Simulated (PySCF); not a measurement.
PySCF input (BP86/def2-TZVPD):

```python
from pyscf import gto, scf, dft

mol = gto.M(
    atom='''
    N    -0.00000000   -0.00000000   -0.61062679
    O     0.00000000    0.00000000    0.53429844
    ''',
    basis='def2-tzvpd',
    charge=0,
    spin=1,
    symmetry='C2v',
    verbose=4,
)

mf = dft.UKS(mol, xc='bp86').density_fit(auxbasis='def2-universal-jkfit')
mf.grids.level = 3
mf.conv_tol = 1e-9
mf.max_cycle = 100
mf.max_memory = 1500
mf.kernel()
if not mf.converged:
    mf = mf.newton()
    mf.kernel(mf.make_rdm1())
mf.analyze()
```

Output:

```
PySCF version 2.14.0

[INPUT] verbose = 4
[INPUT] num. atoms = 2
[INPUT] num. electrons = 15
[INPUT] charge = 0
[INPUT] spin (= nelec alpha-beta = 2S) = 1
[INPUT] symmetry C2v subgroup None
[INPUT] Mole.unit = angstrom
[INPUT] Symbol           X                Y                Z      unit          X                Y                Z       unit  Magmom
[INPUT]  1 N      0.000000000000   0.000000000000  -0.610626790000 AA    0.000000000000   0.000000000000  -1.153917397422 Bohr   0.0
[INPUT]  2 O      0.000000000000   0.000000000000   0.534298440000 AA    0.000000000000   0.000000000000   1.009677720382 Bohr   0.0

nuclear repulsion = 25.8828463510408
point group symmetry = Coov, use subgroup C2v
symmetry origin: [ 0.00000000e+00  0.00000000e+00 -1.25981726e-09]
symmetry axis x: [1. 0. 0.]
symmetry axis y: [0. 1. 0.]
symmetry axis z: [0. 0. 1.]
num. orbitals of irrep A1 = 35
num. orbitals of irrep A2 = 8
num. orbitals of irrep B1 = 17
num. orbitals of irrep B2 = 17
number of shells = 27
number of NR pGTOs = 107
number of NR cGTOs = 77
basis = def2-tzvpd
ecp = {}

******** <class 'pyscf.df.df_jk.DFSymAdaptedUKS'> ********
method = DFSymAdaptedUKS
initial guess = minao
damping factor = 0
level_shift factor = 0
DIIS = <class 'pyscf.scf.diis.CDIIS'>
diis_start_cycle = 1
diis_space = 8
diis_damp = 0
SCF conv_tol = 1e-09
SCF conv_tol_grad = None
SCF max_cycles = 100
direct_scf = False
number electrons alpha = 8  beta = 7
XC library pyscf.dft.libxc version 7.1.2
    S. Lehtola, C. Steigemann, M. J. T. Oliveira, and M. A. L. Marques,  SoftwareX 7, 1–5 (2018)
XC functionals = bp86
    A. D. Becke,  Phys. Rev. A 38, 3098 (1988)
    J. P. Perdew,  Phys. Rev. B 33, 8822 (1986)
    J. P. Perdew,  Phys. Rev. B 34, 7406–7406 (1986)
radial grids:
    Treutler-Ahlrichs [JCP 102, 346 (1995); DOI:10.1063/1.469408] (M4) radial grids

becke partition: Becke, JCP 88, 2547 (1988); DOI:10.1063/1.454033
pruning grids: <function nwchem_prune>
grids dens level: 3
symmetrized grids: C2v
atomic radii adjust function: <function treutler_atomic_radii_adjust>
small_rho_cutoff = 0
Freeze 0 electrons in irreps []
    15 free electrons in irreps A1 A2 B1 B2
[...]
beta  HOMO (A1) = -0.41552561481236  LUMO (B2) = -0.140562661977549
  HOMO = -0.166036819933  LUMO = -0.154820826817  gap/eV = 0.30520
Extra cycle  E= -129.952823196196  delta_E= 5.4e-13  |g|= 1.55e-06  |ddm|= 1e-06
converged SCF energy = -129.952823196196  <S^2> = 0.75190723  2S+1 = 2.0019063
**** SCF Summaries ****
Total Energy =                        -129.952823196196135
Nuclear Repulsion Energy =              25.882846351040762
One-electron Energy =                 -228.180620896446612
Two-electron Energy =                   72.344951349209708
Two-electron Coulomb Energy =           87.718623440861805
DFT Exchange-Correlation Energy =      -15.373672091652098
HOMO-LUMO gap [eV] =                     0.305202718266085
Wave-function symmetry = B1
alpha occupancy for each irrep:     A1   A2   B1   B2
                                     5    0    2    1
beta  occupancy for each irrep:     A1   A2   B1   B2
                                     5    0    1    1
**** MO energy ****
alpha MO #1 (A1 #1), energy= -18.9079737424677 occ= 1
alpha MO #2 (A1 #2), energy= -14.1326759070202 occ= 1
alpha MO #3 (A1 #3), energy= -1.16335689722616 occ= 1
alpha MO #4 (A1 #4), energy= -0.622739681910382 occ= 1
alpha MO #5 (B1 #1), energy= -0.479741419410706 occ= 1
alpha MO #6 (B2 #1), energy= -0.47766611147731 occ= 1
alpha MO #7 (A1 #5), energy= -0.434977815429242 occ= 1
alpha MO #8 (B1 #2), energy= -0.166036819932986 occ= 1
alpha MO #9 (B2 #2), energy= -0.154820826817393 occ= 0
alpha MO #10 (A1 #6), energy= 0.0401791702440708 occ= 0
alpha MO #11 (A1 #7), energy= 0.0659445713506271 occ= 0
alpha MO #12 (B1 #3), energy= 0.0661510703740522 occ= 0
alpha MO #13 (B2 #3), energy= 0.0668450336376609 occ= 0
alpha MO #14 (A1 #8), energy= 0.133597043692845 occ= 0
alpha MO #15 (A2 #1), energy= 0.258309694459177 occ= 0
alpha MO #16 (A1 #9), energy= 0.259605370673398 occ= 0
alpha MO #17 (B1 #4), energy= 0.289793402890472 occ= 0
alpha MO #18 (B2 #4), energy= 0.299437310323173 occ= 0
alpha MO #19 (A1 #10), energy= 0.3169608225983 occ= 0
alpha MO #20 (A1 #11), energy= 0.335886523922953 occ= 0
alpha MO #21 (B1 #5), energy= 0.396464238768503 occ= 0
alpha MO #22 (B2 #5), energy= 0.401219302034034 occ= 0
alpha MO #23 (A1 #12), energy= 0.402314013499002 occ= 0
alpha MO #24 (A2 #2), energy= 0.44611057726654 occ= 0
alpha MO #25 (A1 #13), energy= 0.447757878731025 occ= 0
alpha MO #26 (B1 #6), energy= 0.450173195583908 occ= 0
alpha MO #27 (B2 #6), energy= 0.451896566389441 occ= 0
alpha MO #28 (A1 #14), energy= 0.509179407394001 occ= 0
alpha MO #29 (A1 #15), energy= 0.622720773795081 occ= 0
alpha MO #30 (A1 #16), energy= 0.801450947387465 occ= 0
alpha MO #31 (B1 #7), energy= 0.819037251987956 occ= 0
alpha MO #32 (B2 #7), energy= 0.820781759779931 occ= 0
alpha MO #33 (A1 #17), energy= 1.08645363871458 occ= 0
alpha MO #34 (A2 #3), energy= 1.1087107384677 occ= 0
alpha MO #35 (A1 #18), energy= 1.11172831787767 occ= 0
alpha MO #36 (B2 #8), energy= 1.24433238928599 occ= 0
alpha MO #37 (B1 #8), energy= 1.24671168973428 occ= 0
alpha MO #38 (A1 #19), energy= 1.53289961140024 occ= 0
alpha MO #39 (A2 #4), energy= 1.64151981986866 occ= 0
alpha MO #40 (A1 #20), energy= 1.64318328571417 occ= 0
alpha MO #41 (B1 #9), energy= 1.82913242598548 occ= 0
alpha MO #42 (B2 #9), energy= 1.83724156807777 occ= 0
alpha MO #43 (B1 #10), energy= 2.06973106173019 occ= 0
alpha MO #44 (B2 #10), energy= 2.07605881001125 occ= 0
alpha MO #45 (A1 #21), energy= 2.08691468654857 occ= 0
alpha MO #46 (A1 #22), energy= 2.16904494159046 occ= 0
alpha MO #47 (A1 #23), energy= 2.46922916603634 occ= 0
alpha MO #48 (B1 #11), energy= 2.80291749780176 occ= 0
alpha MO #49 (B2 #11), energy= 2.80677668432254 occ= 0
alpha MO #50 (A1 #24), energy= 3.06909929643714 occ= 0
alpha MO #51 (A2 #5), energy= 3.67026714599331 occ= 0
alpha MO #52 (A1 #25), energy= 3.67134586008163 occ= 0
alpha MO #53 (B1 #12), energy= 3.68008495669666 occ= 0
alpha MO #54 (B2 #12), energy= 3.68092371802713 occ= 0
alpha MO #55 (A1 #26), energy= 3.68576832860347 occ= 0
alpha MO #56 (B2 #13), energy= 4.03600304826676 occ= 0
alpha MO #57 (B1 #13), energy= 4.03615531787406 occ= 0
alpha MO #58 (A2 #6), energy= 4.40300939907876 occ= 0
alpha MO #59 (A1 #27), energy= 4.4099062510701 occ= 0
alpha MO #60 (A1 #28), energy= 4.57429215518933 occ= 0
alpha MO #61 (B1 #14), energy= 4.6390498793294 occ= 0
alpha MO #62 (B2 #14), energy= 4.64555980596017 occ= 0
alpha MO #63 (B1 #15), energy= 4.93158444817771 occ= 0
alpha MO #64 (B2 #15), energy= 4.93177497398382 occ= 0
alpha MO #65 (A1 #29), energy= 5.22287237855342 occ= 0
alpha MO #66 (A2 #7), energy= 5.43735203183582 occ= 0
alpha MO #67 (A1 #30), energy= 5.43882843834139 occ= 0
alpha MO #68 (A2 #8), energy= 6.15835237445417 occ= 0
alpha MO #69 (A1 #31), energy= 6.16108636300243 occ= 0
alpha MO #70 (B1 #16), energy= 6.27701497352081 occ= 0
alpha MO #71 (B2 #16), energy= 6.28022835167553 occ= 0
alpha MO #72 (B1 #17), energy= 6.78098566802401 occ= 0
alpha MO #73 (B2 #17), energy= 6.78098724555949 occ= 0
alpha MO #74 (A1 #32), energy= 6.9755127520832 occ= 0
alpha MO #75 (A1 #33), energy= 7.17345869722392 occ= 0
alpha MO #76 (A1 #34), energy= 31.5586216231639 occ= 0
alpha MO #77 (A1 #35), energy= 43.5406985292836 occ= 0
beta  MO #1 (A1 #1), energy= -18.8991301352479 occ= 1
beta  MO #2 (A1 #2), energy= -14.1193339629831 occ= 1
beta  MO #3 (A1 #3), energy= -1.14748862618324 occ= 1
beta  MO #4 (A1 #4), energy= -0.59635307518554 occ= 1
beta  MO #5 (B2 #1), energy= -0.468964310424121 occ= 1
beta  MO #6 (B1 #1), energy= -0.431809303815911 occ= 1
beta  MO #7 (A1 #5), energy= -0.41552561481236 occ= 1
beta  MO #8 (B2 #2), energy= -0.140562661977549 occ= 0
beta  MO #9 (B1 #2), energy= -0.097144112410457 occ= 0
beta  MO #10 (A1 #6), energy= 0.0433667442800293 occ= 0
beta  MO #11 (B2 #3), energy= 0.0674585708716038 occ= 0
beta  MO #12 (A1 #7), energy= 0.0701740432986921 occ= 0
beta  MO #13 (B1 #3), energy= 0.0709502249543312 occ= 0
beta  MO #14 (A1 #8), energy= 0.135459606508171 occ= 0
beta  MO #15 (A1 #9), energy= 0.266181846535034 occ= 0
beta  MO #16 (A2 #1), energy= 0.266210142330002 occ= 0
beta  MO #17 (B2 #4), energy= 0.302254164051496 occ= 0
beta  MO #18 (B1 #4), energy= 0.309372707215209 occ= 0
beta  MO #19 (A1 #10), energy= 0.322530030259867 occ= 0
beta  MO #20 (A1 #11), energy= 0.346320707445947 occ= 0
beta  MO #21 (B2 #5), energy= 0.405062776399059 occ= 0
beta  MO #22 (A1 #12), energy= 0.407384329782758 occ= 0
beta  MO #23 (B1 #5), energy= 0.416004533355904 occ= 0
beta  MO #24 (B2 #6), energy= 0.453054774487308 occ= 0
beta  MO #25 (A2 #2), energy= 0.455014898623969 occ= 0
[...]
```
